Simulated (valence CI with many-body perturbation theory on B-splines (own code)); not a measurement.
## Forbidden lines of Rg79+

Computed by relativistic CI+MBPT: four valence electrons over a frozen Dirac-Fock core [Ar] 3d10, radial functions for each j: 11 s, 11 p, 10 d, 8 f, 5 g, 2 h, with the one-electron correlation potential Σ1, the two-electron term Σ2, the three-electron term Σ3, Breit, model QED; selected CI, second order for the rest, scaled by the run's own slope (own B-spline code, finite nucleus).

The last digits are not significant, and no measured levels were compared; by estimate large intervals hold to a few tenths of a per cent, small ones and those within an open d or f shell to about a per cent. Among the levels kept, up to 620 cm⁻¹ of a level comes from second order outside the variational space, and about a tenth of that is noise between levels of different J, which matters for small intervals. The start configuration was taken from a lighter ion of the sequence.

Lines 1 to 22 of 22 in falling wavelength, among levels below 2997.0 eV, chosen from the decays that carry over 1 % of a level's rate. Wavelengths and rates use the calculated energies. Electric multipoles are in the length gauge with retardation, E1 and E2 with the static RPA response of the core. M1 uses the relativistic operator with retardation. S is in atomic units (e²a₀⁴ for E2 and M2, e²a₀⁶ for E3), for M1 in squared Bohr magnetons. Weak lines are less certain than strong ones. Lines between different terms over intervals too small for the method are left out, as are lines whose strength nearly cancels.

Levels are named by their leading jj configuration (3d3/2^4 stands for four electrons in 3d with j = 3/2), which in mixed levels can hold well under half, so a name can repeat and another be missing. Letters in brackets count levels of one name in rising energy.

| λ vac (Å) | Upper | Lower | Type | A (s⁻¹) | S (a.u.) |
| --- | --- | --- | --- | --- | --- |
| 14.34 | (4s 4p1/2 4p3/2 4d5/2) J=4 [a] | (4s 4p1/2^2 4d5/2) J=3 | M1 | 3.05e+09 | 3.01e+00 |
| 14.04 | (4s 4p1/2 4p3/2 4d5/2) J=5 | (4s 4p1/2^2 4d5/2) J=3 | E2 | 9.38e+08 | 5.03e-03 |
| 13.96 | (4s^2 4p3/2 4d5/2) J=4 | (4s^2 4p1/2 4d5/2) J=3 | M1 | 2.94e+09 | 2.67e+00 |
| 13.96 | (4s^2 4p3/2 4d5/2) J=4 | (4s^2 4p1/2 4d5/2) J=3 | E2 | 4.15e+08 | 1.77e-03 |
| 13.92 | (4s^2 4p3/2 4d5/2) J=4 | (4s^2 4p1/2 4d5/2) J=2 | E2 | 7.66e+08 | 3.22e-03 |
| 13.81 | (4s^2 4p1/2 4p3/2) J=1 | (4s^2 4p1/2^2) J=0 | M1 | 3.86e+09 | 1.13e+00 |
| 13.71 | (4s^2 4p3/2^2) J=2 | (4s^2 4p1/2 4p3/2) J=2 | M1 | 2.93e+09 | 1.40e+00 |
| 13.71 | (4s^2 4p3/2^2) J=2 | (4s^2 4p1/2 4p3/2) J=2 | E2 | 1.88e+09 | 4.07e-03 |
| 13.71 | (4s^2 4p1/2 4p3/2) J=2 | (4s^2 4p1/2^2) J=0 | E2 | 1.03e+09 | 2.22e-03 |
| 13.61 | (4s^2 4p3/2^2) J=2 | (4s^2 4p1/2 4p3/2) J=1 | M1 | 2.95e+09 | 1.38e+00 |
| 13.61 | (4s^2 4p3/2^2) J=2 | (4s^2 4p1/2 4p3/2) J=1 | E2 | 8.53e+08 | 1.78e-03 |
| 13.48 | (4s^2 4p3/2^2) J=0 | (4s^2 4p1/2 4p3/2) J=2 | E2 | 2.78e+09 | 1.10e-03 |
| 13.38 | (4s^2 4p3/2^2) J=0 | (4s^2 4p1/2 4p3/2) J=1 | M1 | 6.17e+09 | 5.48e-01 |
| 8.942 | (4s 4p1/2 4d3/2 4d5/2) J=5 | (4s^2 4p1/2 4d5/2) J=3 | E2 | 5.87e+09 | 3.30e-03 |
| 8.881 | (4s 4p1/2 4p3/2 4d3/2) J=4 | (4s^2 4p1/2 4p3/2) J=2 | E2 | 8.11e+09 | 3.60e-03 |
| 8.820 | (4s 4p1/2^2 4d3/2) J=2 | (4s^2 4p1/2^2) J=0 | E2 | 9.48e+09 | 2.26e-03 |
| 8.806 | (4p1/2^2 4d3/2^2) J=2 | (4s 4p1/2^2 4d3/2) J=2 | E2 | 1.91e+10 | 4.53e-03 |
| 8.758 | (4p1/2^2 4d3/2^2) J=2 | (4s 4p1/2^2 4d3/2) J=1 | E2 | 8.89e+09 | 2.05e-03 |
| 8.699 | (4p1/2^2 4d3/2^2) J=0 | (4s 4p1/2^2 4d3/2) J=2 | E2 | 2.92e+10 | 1.30e-03 |
| 7.802 | (4s 4p1/2^2 4d5/2) J=2 | (4s^2 4p1/2^2) J=0 | E2 | 2.65e+10 | 3.42e-03 |
| 7.352 | (4s^2 4p1/2 4f5/2) J=2 | (4s^2 4p1/2^2) J=0 | E2 | 2.97e+10 | 2.85e-03 |
| 7.336 | (4s 4p1/2 4p3/2 4f5/2) J=0 | (4s 4p1/2^2 4p3/2) J=2 | E2 | 2.47e+10 | 4.69e-04 |

Run time: the run behind this took 2.2 min of wall time on one thread of AMD EPYC 7R43 (Zen 3). The host was shared with other jobs, which can slow a run.
